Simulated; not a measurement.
Results of a calculation; reference values are marked as such.
All-electron atom: Kr I in [Kr]. Level of theory: Dirac Kohn-Sham, exchange-only LDA, spin-unpolarised, spherical densities, finite nucleus; Fermi nuclear charge, rms radius 4.1884 fm (a radial shooting solver on a logarithmic mesh with Libxc functionals).

Unscreened Slater integrals over Kohn-Sham orbitals (eV). Large and small components are both included.

\begin{tabular}{lr}
integral & value \\ \hline
F0(4p3/2,4p3/2) & 12.468 \\
F2(4p3/2,4p3/2) & 6.3503 \\
F0(4p3/2,4p1/2) & 12.631 \\
G2(4p3/2,4p1/2) & 6.4314 \\
F0(4p3/2,4s1/2) & 13.784 \\
G1(4p3/2,4s1/2) & 8.8777 \\
F0(4p3/2,3d5/2) & 16.568 \\
F2(4p3/2,3d5/2) & 3.2210 \\
G1(4p3/2,3d5/2) & 1.0420 \\
G3(4p3/2,3d5/2) & 0.96324 \\
F0(4p1/2,4p1/2) & 12.802 \\
F0(4p1/2,4s1/2) & 14.007 \\
G1(4p1/2,4s1/2) & 9.1540 \\
F0(4p1/2,3d5/2) & 16.966 \\
G3(4p1/2,3d5/2) & 1.0242 \\
F0(4s1/2,4s1/2) & 15.618 \\
F0(4s1/2,3d5/2) & 20.072 \\
G2(4s1/2,3d5/2) & 1.6687 \\
F0(3d5/2,3d5/2) & 44.680 \\
F2(3d5/2,3d5/2) & 21.447 \\
F4(3d5/2,3d5/2) & 13.504 \\
\end{tabular}

The run behind this took 0.08 s (wall time) on one thread of Arm Neoverse V2. The host was shared, so the time is rough.
